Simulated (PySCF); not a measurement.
Ionisation energy of Mt⁸³⁺ by level of theory

Mt⁸³⁺ [Ar] 3d8 [3d3/2^4 3d5/2^4, M_J = 4] → Mt⁸⁴⁺ [Ar] 3d7 [3d3/2^4 3d5/2^3, M_J = 9/2], as a difference of total energies. All numbers are calculated (PySCF 2.14, the two-component X2C-1e Hamiltonian, in an uncontracted even-tempered set (14 s from 36 bohr⁻², ratio 2.8; 13 p from 46 bohr⁻², ratio 2.8; 8 d from 46 bohr⁻², ratio 2.8; 3 f from 160 bohr⁻², ratio 3)). Correlated levels: [Ne] frozen; the 58 highest virtual spinors dropped. "Screened" scales the spin-orbit matrix elements by Boettger's factors to mimic the two-electron term; Breit and QED terms are absent.

```tsv
method	ionisation energy (eV)
GHF (spin-free)	12051.9
GMP2 (spin-free)	12053.2
GHF (screened spin-orbit)	11880.3
GMP2 (screened spin-orbit)	11881.5
```

Breit and QED terms and the two-electron picture change are absent.

The spin-free rows relax to the high-spin LS determinant and lack the spin-orbit shift.

The labels give the starting determinants; with spin-orbit coupling the two ends relaxed to ⟨J²⟩ = 20.00, ⟨L²⟩ = 13.83, ⟨S²⟩ = 2.04 and ⟨J²⟩ = 24.75, ⟨L²⟩ = 17.12, ⟨S²⟩ = 2.66.

For comparison: 11870 ± 190 eV (theoretical estimate listed by NIST; NIST Atomic Spectra Database, ionization energies).
